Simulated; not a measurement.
Reaction (redistribution): `[OH][AlH][SbH][Cl]` + `FC[SiH3]` → `[OH][AlH][CH2]F` + `[SiH3][SbH][Cl]`

Program: an electronic-structure code. Geometries: PBE0-D4/def2-TZVP. ΔE: electronic, gas phase. CCSD(T)/CBS is the MP2 limit (def2-TZVPP, def2-QZVPP) plus CCSD(T) − MP2 in def2-TZVPP, frozen cores. def2 core potentials past Kr. For Sb outer-core shells are correlated without core-valence functions, which leaves a few kJ/mol of doubt a bond. Each species was taken in one conformer, which may not be the lowest.

```json
{"species": "`[OH][AlH][SbH][Cl]`", "MP2/def2-TZVPP energy (Eh)": "-1018.29942"}
{"species": "`FC[SiH3]`", "MP2/def2-TZVPP energy (Eh)": "-429.75495"}
{"species": "`[OH][AlH][CH2]F`", "MP2/def2-TZVPP energy (Eh)": "-457.29865"}
{"species": "`[SiH3][SbH][Cl]`", "MP2/def2-TZVPP energy (Eh)": "-990.74413"}
```

(1) Work out ΔE.

Largest T1 diagnostic among the species: 0.014.

## Answers

(1) ΔE = (-457.29865) + (-990.74413) − (-1018.29942) − (-429.75495) = 0.01159 Eh = +0.32 eV. CCSD(T)/CBS gives +0.29 eV.

From BLYP to BHLYP (50 % exact exchange), in def2-TZVPP and without D4, ΔE moves by +0.05 eV. Leaving LDA and LC-ωPBE aside and taking each functional with its dispersion term where it has one, the values, not all of them listed here, spread over 0.08 eV, from B97M-V to PBE-QIDH. LDA lies +0.05 eV from PBE without D4.

Wall-clock times of runs on species here (7 to 8 atoms): LC-wPBE/def2-TZVPP single point (4 runs), 0.95 to 3.8 s each; PBE0-D4/def2-TZVP vibrational analysis (4 runs), 32 s to 2.8 min each. They ran on 2 to 4 threads of various AMD EPYC and Arm Neoverse processors. The hosts were shared with other jobs. The program was a development build.
